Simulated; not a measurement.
Reactions of BrFSi (`F[Si]Br`).

Gas-phase electronic energies from the program, PBE0-D4/def2-TZVP geometries. CBS: MP2 limit from def2 TZ/QZ plus the TZ coupled-cluster correction, frozen cores. This one scheme is used for every species. DFT in def2-TZVPP. def2 core potentials past Kr. For Br, Ge, Sn outer-core shells are correlated without core-valence functions, which leaves a few kJ/mol of doubt a bond. Scalar relativity is left out up to krypton. One conformer a species, not always the lowest.

| reaction | ωB97M-V (kJ/mol) | PBE-D4 (kJ/mol) | LDA (SPW92) (kJ/mol) | r2SCAN-D4 (kJ/mol) |
| --- | --- | --- | --- | --- |
| `F[Si]Br` + `[F][GeH2][F]` → `F[Si]F` + `[F][GeH2][Br]` | -69 | -60 | -64 | -63 |
| `F[Si]Br` + `CCB(O)S` → `F[Si]S` + `CCB(O)Br` | 27 | 26 | 25 | 27 |
| `F[Si]Br` + dimethylamine → `CN(C)[Si]F` + HBr | 10 | 12 | -1 | 8 |
| `F[Si]Br` + NH₃ → `N[Si]F` + HBr | 20 | 27 | 15 | 21 |
| `F[Si]Br` + `C[CH](C)[Sn][Cl]` → `CC(C)[Si]F` + `[Cl][Sn][Br]` | -25 | -26 | -25 | -29 |
| `F[Si]Br` + CH₃OH → `CO[Si]Br` + H–F | 19 | 15 | 11 | 18 |
| `F[Si]Br` + HBr → `Br[Si]Br` + H–F | 48 | 32 | 39 | 41 |

Question: Give the CCSD(T)/CBS values in the same order. (An estimate is asked.)

Answer: the program gave: -69, 24, 6, 20, -24, 13, 38 kJ/mol.

Largest T1 diagnostic: 0.015, for `F[Si]S`.

Wall-clock times of runs on species here (2 to 12 atoms): PBE0-D4/def2-TZVPP single point (19 runs), 0.15 to 4.1 s each; PBE0-D4/def2-TZVP vibrational analysis (19 runs), 1.2 s to 3 min each. They ran on 2 to 8 threads of various AMD EPYC and Arm Neoverse processors (where recorded). Some hosts were shared with other jobs. The program was a development build.
